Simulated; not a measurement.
`FC#[C][GeH2][SiH3]` + `C#CO` → `C#C[O][GeH2][SiH3]` + `C#CF`  (ligand exchange at a Ge–C bond)

Calculated with an electronic-structure code (gas phase, PBE0-D4/def2-TZVP geometries, no zero-point term in ΔE). CCSD(T)/CBS adds triple-zeta CCSD(T) − MP2 to the extrapolated MP2 energy (def2 sets, frozen cores). This one scheme is used for every species. Functionals use def2-TZVPP. B3LYP here is the variant with VWN-RPA as its local correlation; programs differ in this. HSE06 is defined as in plane-wave codes. For Ge outer-core shells are correlated without core-valence functions, which leaves a few kJ/mol of doubt a bond. Scalar relativity is left out up to krypton. Each species was taken in one conformer, which may not be the lowest.

`FC#[C][GeH2][SiH3]`:

Cartesian coordinates in Å:
```
F -0.283 -3.459 1.904
C -0.483 -2.318 1.383
C -0.682 -1.237 0.894
Ge -0.919 0.467 0.094
Si 1.117 1.084 -0.974
H -1.307 1.460 1.202
H -2.080 0.362 -0.908
H 0.966 2.416 -1.617
H 2.208 1.148 0.033
H 1.461 0.077 -2.011
```

`C#CO`:

Cartesian coordinates in Å:
```
C -0.202 -0.392 -1.022
C -0.049 -0.105 0.131
O 0.085 0.140 1.402
H -0.334 -0.642 -2.046
H 0.500 1.000 1.534
```

`C#C[O][GeH2][SiH3]`:

Cartesian coordinates in Å:
```
C 1.104 2.185 -0.535
C 1.157 1.387 0.364
O 1.207 0.531 1.319
Ge 0.139 -0.963 1.165
Si -1.085 -0.750 -0.872
H 1.085 2.912 -1.308
H 1.136 -2.131 1.220
H -0.702 -0.938 2.451
H -1.941 0.458 -0.831
H -0.159 -0.728 -2.027
H -1.943 -1.964 -0.948
```

`C#CF`:

Cartesian coordinates in Å:
```
C -0.413 0.172 -0.469
C 0.347 -0.145 0.394
F 1.157 -0.482 1.312
H -1.091 0.454 -1.237
```

(1) Is it downhill or uphill in electronic energy at CCSD(T)/CBS, and by how much? (An estimate is asked.)

(2) What do these levels give: PBE-D4, revPBE-D4, r2SCAN-D4, B3LYP-D4, CAM-B3LYP-D4, PBE, HSE06, CCSD(T)/def2-SVP, HF/def2-TZVPP, MP2/def2-TZVPP, CCSD(T)/def2-TZVPP, HF/def2-QZVPP? (Estimate.)

Largest T1 diagnostic among the species: 0.013.

Answers

(1) The program gave: Downhill: ΔE = -15.5 kJ/mol.

(2) The program gave: PBE-D4 -16.1, revPBE-D4 -18.5, r2SCAN-D4 -18.1, B3LYP-D4 -23.7, CAM-B3LYP-D4 -22.5, PBE -12.4, HSE06 -10.1, CCSD(T)/def2-SVP -12.9, HF/def2-TZVPP -17.4, MP2/def2-TZVPP -13.7, CCSD(T)/def2-TZVPP -13.4, HF/def2-QZVPP -19.0 kJ/mol.

The D4 term adds −5.9 kJ/mol with B3LYP and −3.2 kJ/mol with PBE0; it sums over pairs of atoms, weighted by their polarisabilities, and B3LYP, whose exchange is more repulsive, gets the larger term. In def2-TZVPP, CCSD(T) changes the Hartree–Fock value by +4.0 kJ/mol (the triples alone add −0.6 kJ/mol) and MP2 changes it by +3.7 kJ/mol.

Wall-clock times of runs on species here (4 to 11 atoms): PBE-D4/def2-TZVPP single point (4 runs), 0.5 to 3.2 s each on 2 to 4 threads; B3LYP-D4/def2-TZVPP single point (4 runs), 0.65 to 7.5 s each on 2 to 4 threads; CAM-B3LYP-D4/def2-TZVPP single point (4 runs), 0.55 to 12 s each on 2 to 4 threads; PBE0-D4/def2-TZVP relaxation (4 runs), 3.5 to 33 s each on 2 to 4 threads; MP2/def2-QZVPP single point (2 runs), 25 to 34 s each on 4 threads; PBE0-D4/def2-TZVP vibrational analysis (4 runs), 10 s to 9.3 min each on 2 to 4 threads. They ran on various AMD EPYC and Arm Neoverse processors (where recorded). Some hosts were shared, and the program was a development build.
